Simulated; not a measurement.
## Nudged elastic band run: BrH5O4Sn

Input:

```yaml
crystal:
  periodic: [false, false, false]
  atoms:
    - { symbol: Sn, position_ang: [-0.292336, -0.185091, -0.074427] }
    - { symbol: O, position_ang: [-0.382722, 0.567435, 1.845788] }
    - { symbol: H, position_ang: [-0.876577, 1.415649, 1.835461] }
    - { symbol: O, position_ang: [1.335529, 0.344106, -1.064413] }
    - { symbol: H, position_ang: [2.027072, 0.504899, -0.372055] }
    - { symbol: O, position_ang: [-1.900585, 0.681711, -0.87607] }
    - { symbol: H, position_ang: [-1.678091, 0.976247, -1.782885] }
    - { symbol: O, position_ang: [-0.442728, -2.156541, 0.127583] }
    - { symbol: H, position_ang: [-1.192017, -2.353114, 0.72666] }
    - { symbol: Br, position_ang: [2.597749, 0.860898, 2.037776] }
    - { symbol: H, position_ang: [1.046906, 0.7979, 2.12358] }
basis:
  gaussian: { orbitals: def2-SVP }
hamiltonian:
  xc: pbe
neb:
  order_check: false
  images: 5
  f_tol: 0.03
  max_iterations: 60
  final_atoms:
    - { symbol: Sn, position_ang: [0.50646297, 0.06491146, 0.08840462] }
    - { symbol: O, position_ang: [-1.00565196, 0.23487609, 2.08712361] }
    - { symbol: H, position_ang: [-1.51120253, 0.87371087, 1.52151899] }
    - { symbol: O, position_ang: [1.27528562, 0.06109389, -1.7631391] }
    - { symbol: H, position_ang: [1.58632833, -0.84660235, -1.9551518] }
    - { symbol: O, position_ang: [-1.00333672, 1.37948402, -0.20198413] }
    - { symbol: H, position_ang: [-1.05946966, 1.61080492, -1.15034489] }
    - { symbol: O, position_ang: [0.11674799, -1.8759706, 0.36066365] }
    - { symbol: H, position_ang: [-0.39857335, -1.92532988, 1.1922395] }
    - { symbol: Br, position_ang: [2.21869863, 1.07808125, 1.65361535] }
    - { symbol: H, position_ang: [-0.48308931, 0.79903933, 2.69405219] }
  initial_path:
    images:
      - { positions_ang: [[-0.292336, -0.185091, -0.074427], [-0.382722, 0.567435, 1.845788], [-0.876577, 1.415649, 1.835461], [1.335529, 0.344106, -1.064413], [2.027072, 0.504899, -0.372055], [-1.900585, 0.681711, -0.87607], [-1.678091, 0.976247, -1.782885], [-0.442728, -2.156541, 0.127583], [-1.192017, -2.353114, 0.72666], [2.597749, 0.860898, 2.037776], [1.046906, 0.7979, 2.12358]] }
      - { positions_ang: [[-0.18528686, -0.14856762, -0.03898821], [-0.29152849, 0.49727001, 1.99614199], [-0.92698049, 0.97889131, 2.10121847], [1.52764072, 0.18958306, -0.8798446], [2.1062269, -0.01749995, -0.3907452], [-1.56836229, 0.89876125, -0.90388325], [-1.73170752, 0.99222019, -1.58337044], [-0.56271196, -2.03984797, -0.03292335], [-1.22388883, -2.28142545, 0.6403059], [2.20326067, 1.37475115, 1.54937163], [0.89553815, 1.00996302, 2.06971505]] }
      - { positions_ang: [[-0.07823772, -0.11204424, -0.00354942], [-0.20033499, 0.42710502, 2.14649599], [-0.97738398, 0.54213362, 2.36697594], [1.71975244, 0.03506013, -0.69527621], [2.1853818, -0.5398989, -0.40943539], [-1.23613958, 1.1158115, -0.93169651], [-1.78532404, 1.00819337, -1.38385588], [-0.68269592, -1.92315493, -0.19342969], [-1.25576065, -2.2097369, 0.5539518], [1.80877233, 1.8886043, 1.06096727], [0.7441703, 1.22202603, 2.01585011]] }
      - { positions_ang: [[0.02881142, -0.07552086, 0.03188937], [-0.10914148, 0.35694002, 2.29684998], [-1.02778746, 0.10537593, 2.63273341], [1.91186416, -0.11946281, -0.51070781], [2.26453669, -1.06229785, -0.42812559], [-0.90391687, 1.33286175, -0.95950976], [-1.83894055, 1.02416656, -1.18434132], [-0.80267987, -1.8064619, -0.35393604], [-1.28763248, -2.13804835, 0.4675977], [1.414284, 2.40245745, 0.5725629], [0.59280245, 1.43408905, 1.96198516]] }
      - { positions_ang: [[0.18802861, -0.02871009, 0.05072779], [-0.40797831, 0.31625205, 2.22694119], [-1.18892582, 0.36148758, 2.26232861], [1.69967131, -0.05927724, -0.92818491], [2.03846724, -0.99039935, -0.93713433], [-0.93705682, 1.34840251, -0.70700122], [-1.57911692, 1.21971268, -1.17300918], [-0.49620392, -1.82963147, -0.11573614], [-0.99127944, -2.06714219, 0.70914497], [1.68242221, 1.96099872, 0.93291372], [0.23417186, 1.22240581, 2.20600751]] }
      - { positions_ang: [[0.34724579, 0.01810068, 0.0695662], [-0.70681514, 0.27556407, 2.1570324], [-1.35006418, 0.61759923, 1.8919238], [1.48747847, 0.00090833, -1.345662], [1.81239778, -0.91850085, -1.44614307], [-0.97019677, 1.36394326, -0.45449268], [-1.31929329, 1.4152588, -1.16167703], [-0.18972796, -1.85280103, 0.12246375], [-0.69492639, -1.99623604, 0.95069224], [1.95056042, 1.51953998, 1.29326454], [-0.12445872, 1.01072257, 2.45002985]] }
      - { positions_ang: [[0.50646297, 0.06491146, 0.08840462], [-1.00565196, 0.23487609, 2.08712361], [-1.51120253, 0.87371087, 1.52151899], [1.27528562, 0.06109389, -1.7631391], [1.58632833, -0.84660235, -1.9551518], [-1.00333672, 1.37948402, -0.20198413], [-1.05946966, 1.61080492, -1.15034489], [0.11674799, -1.8759706, 0.36066365], [-0.39857335, -1.92532988, 1.1922395], [2.21869863, 1.07808125, 1.65361535], [-0.48308931, 0.79903933, 2.69405219]] }
```

Launched with:

```bash
$ dft run input.yaml --threads 4 --pin off --max-ram 5120MiB --backend cpu --events-out ev --progress --plain --runs-dir out
```

Output, in part (warnings, iteration lines, the closing report on the highest movable image, with atoms numbered from 0):

```
NEB end point (image 0): max|allowed force component| = 2.055e-2 eV/Å (the criterion of neb.relax_end_points is 1.000e-2)
NEB end point (image 6): max|allowed force component| = 2.424e-2 eV/Å (the criterion of neb.relax_end_points is 1.000e-2)
NEB iter   1: max|band force component| = 3.618e1 eV/Å  barrier→ = 7.2342 eV  barrier← = 8.2942 eV  Δτ_max = 0.2000 Å  (210 SCF iters)
NEB iter   2: max|band force component| = 2.250e0 eV/Å  barrier→ = 0.9842 eV  barrier← = 2.0442 eV  Δτ_max = 0.1992 Å  (177 SCF iters)
NEB iter   3: max|band force component| = 1.338e0 eV/Å  barrier→ = 0.4540 eV  barrier← = 1.5140 eV  Δτ_max = 0.2000 Å  (171 SCF iters)
NEB iter   4: max|band force component| = 1.464e0 eV/Å  barrier→ = 0.2937 eV  barrier← = 1.3537 eV  Δτ_max = 0.1033 Å  (181 SCF iters)
NEB iter   5: max|band force component| = 1.061e0 eV/Å  barrier→ = 0.1386 eV  barrier← = 1.1986 eV  Δτ_max = 0.1019 Å  (157 SCF iters)
NEB iter   6: max|band force component| = 1.142e0 eV/Å  barrier→ = 0.0474 eV  barrier← = 1.1074 eV  Δτ_max = 0.0504 Å  (155 SCF iters)
NEB iter   7: max|band force component| = 1.122e0 eV/Å  barrier→ = 0.0381 eV  barrier← = 1.0981 eV  Δτ_max = 0.0496 Å  (153 SCF iters)
NEB iter   8: max|band force component| = 8.693e-1 eV/Å  barrier→ = 0.0324 eV  barrier← = 1.0924 eV  Δτ_max = 0.0997 Å  (154 SCF iters)
NEB iter   9: max|band force component| = 6.105e-1 eV/Å  barrier→ = 0.0263 eV  barrier← = 1.0863 eV  Δτ_max = 0.1010 Å  (154 SCF iters)
NEB iter  10: max|band force component| = 4.955e-1 eV/Å  barrier→ = 0.0230 eV  barrier← = 1.0830 eV  CI = image 1  Δτ_max = 0.0999 Å  (160 SCF iters)
NEB iter  11: max|band force component| = 5.416e-1 eV/Å  barrier→ = 0.0204 eV  barrier← = 1.0804 eV  CI = image 1  Δτ_max = 0.0851 Å  (154 SCF iters)
NEB iter  12: max|band force component| = 8.085e-1 eV/Å  barrier→ = 0.0190 eV  barrier← = 1.0790 eV  CI = image 1  Δτ_max = 0.1999 Å  (154 SCF iters)
NEB iter  13: max|band force component| = 1.753e0 eV/Å  barrier→ = 0.0182 eV  barrier← = 1.0782 eV  CI = image 1  Δτ_max = 0.2000 Å  (173 SCF iters)
NEB iter  14: max|band force component| = 2.808e0 eV/Å  barrier→ = 0.0177 eV  barrier← = 1.0777 eV  CI = image 1  Δτ_max = 0.2000 Å  (171 SCF iters)
NEB iter  15: max|band force component| = 2.960e0 eV/Å  barrier→ = 0.0176 eV  barrier← = 1.0776 eV  CI = image 1  Δτ_max = 0.1992 Å  (175 SCF iters)
NEB iter  16: max|band force component| = 2.757e0 eV/Å  barrier→ = 0.0176 eV  barrier← = 1.0776 eV  CI = image 1  Δτ_max = 0.1992 Å  (162 SCF iters)
NEB iter  17: max|band force component| = 2.082e0 eV/Å  barrier→ = 0.0958 eV  barrier← = 1.1558 eV  CI = image 3  Δτ_max = 0.2000 Å  (163 SCF iters)
NEB iter  18: max|band force component| = 2.953e0 eV/Å  barrier→ = 0.0094 eV  barrier← = 1.0695 eV  CI = image 1  Δτ_max = 0.2000 Å  (161 SCF iters)
NEB iter  19: max|band force component| = 2.457e0 eV/Å  barrier→ = 0.1740 eV  barrier← = 1.2340 eV  CI = image 3  Δτ_max = 0.1955 Å  (163 SCF iters)
NEB iter  20: max|band force component| = 2.516e0 eV/Å  barrier→ = 0.0877 eV  barrier← = 1.1477 eV  CI = image 1  Δτ_max = 0.2000 Å  (163 SCF iters)
NEB iter  21: max|band force component| = 2.352e0 eV/Å  barrier→ = 0.1611 eV  barrier← = 1.2211 eV  CI = image 3  Δτ_max = 0.2000 Å  (167 SCF iters)
NEB iter  22: max|band force component| = 1.654e0 eV/Å  barrier→ = 0.0377 eV  barrier← = 1.0977 eV  CI = image 1  Δτ_max = 0.1996 Å  (162 SCF iters)
NEB iter  23: max|band force component| = 1.359e0 eV/Å  barrier→ = 0.0182 eV  barrier← = 1.0782 eV  CI = image 1  Δτ_max = 0.2000 Å  (162 SCF iters)
NEB iter  24: max|band force component| = 8.986e-1 eV/Å  barrier→ = 0.0177 eV  barrier← = 1.0777 eV  CI = image 1  Δτ_max = 0.2000 Å  (164 SCF iters)
NEB iter  25: max|band force component| = 2.104e0 eV/Å  barrier→ = 0.0181 eV  barrier← = 1.0781 eV  CI = image 1  Δτ_max = 0.0991 Å  (160 SCF iters)
NEB iter  26: max|band force component| = 3.379e-1 eV/Å  barrier→ = 0.0179 eV  barrier← = 1.0779 eV  CI = image 1  Δτ_max = 0.2000 Å  (155 SCF iters)
NEB iter  27: max|band force component| = 2.284e-1 eV/Å  barrier→ = 0.0177 eV  barrier← = 1.0777 eV  CI = image 1  Δτ_max = 0.1288 Å  (153 SCF iters)
NEB iter  28: max|band force component| = 1.923e-1 eV/Å  barrier→ = 0.0175 eV  barrier← = 1.0775 eV  CI = image 1  Δτ_max = 0.1843 Å  (153 SCF iters)
NEB iter  29: max|band force component| = 2.130e-1 eV/Å  barrier→ = 0.0174 eV  barrier← = 1.0774 eV  CI = image 1  Δτ_max = 0.0472 Å  (156 SCF iters)
NEB iter  30: max|band force component| = 1.448e-1 eV/Å  barrier→ = 0.0173 eV  barrier← = 1.0773 eV  CI = image 1  Δτ_max = 0.0627 Å  (152 SCF iters)
NEB iter  31: max|band force component| = 8.373e-2 eV/Å  barrier→ = 0.0173 eV  barrier← = 1.0773 eV  CI = image 1  Δτ_max = 0.0167 Å  (148 SCF iters)
NEB iter  32: max|band force component| = 6.176e-2 eV/Å  barrier→ = 0.0172 eV  barrier← = 1.0773 eV  CI = image 1  Δτ_max = 0.0175 Å  (150 SCF iters)
NEB iter  33: max|band force component| = 1.362e-2 eV/Å  barrier→ = 0.0172 eV  barrier← = 1.0772 eV  CI = image 1  Δτ_max = 0.0000 Å  (305 SCF iters)
Total energy: -84114.83012097 eV, -3091.1629918659 hartree
Atom 0 at    -0.172231    -0.334438    -0.034226 Å, force     0.001059    -0.000272    -0.000197 eV/Å
Atom 1 at    -0.228187     0.367501     1.949370 Å, force     0.004801     0.008973    -0.000235 eV/Å
Atom 2 at    -0.889806     1.094768     1.969935 Å, force    -0.001857    -0.001955     0.000501 eV/Å
Atom 3 at     1.550499    -0.151067    -0.967942 Å, force     0.001686     0.001883    -0.000029 eV/Å
Atom 4 at     2.085650     0.448916    -0.374506 Å, force    -0.001741    -0.000544    -0.000774 eV/Å
Atom 5 at    -1.683036     0.818813    -0.650889 Å, force     0.000983    -0.000584    -0.000304 eV/Å
Atom 6 at    -1.495425     1.153088    -1.551567 Å, force    -0.001208     0.000108     0.000128 eV/Å
Atom 7 at    -0.653194    -2.256559     0.058361 Å, force     0.000819     0.000627     0.000011 eV/Å
Atom 8 at    -1.520809    -2.351514     0.501492 Å, force     0.000012    -0.000555     0.000966 eV/Å
Atom 9 at     2.352554     1.698235     1.627820 Å, force     0.006312     0.000138    -0.001537 eV/Å
Atom 10 at     0.896186     0.966355     1.999150 Å, force    -0.010865    -0.007818     0.001469 eV/Å
Dipole moment:    -0.953993    -0.045215    -0.145386 e Å
```

The run converged. A vibrational analysis at the climbing image gives one clearly imaginary mode, 98i cm⁻¹, and a faint second one (13i cm⁻¹) that may be numerical noise or a soft torsion: probably a first-order saddle point. The orbitals stay closed-shell, which can raise the energy where a bond breaks towards radicals; this wasn't checked here.

Final band (atoms are numbered from 1 in the order of the input):

```csv
image,path coordinate (Å),energy (eV),Br10–H11 (Å),Sn1–Br10 (Å),O2–H11 (Å)
0,0.00,0.000,1.55,3.73,1.47
1,1.41,0.017,1.67,3.64,1.27
2,2.33,-0.242,1.98,3.06,1.05
3,3.25,-0.758,2.26,2.68,1.00
4,4.17,-1.000,2.57,2.58,0.98
5,5.08,-1.053,2.87,2.55,0.98
6,6.00,-1.060,2.91,2.53,0.98
```

The run took 5.1 min on 4 threads of Arm Neoverse V1, on a shared host, peak memory 0.22 GiB.
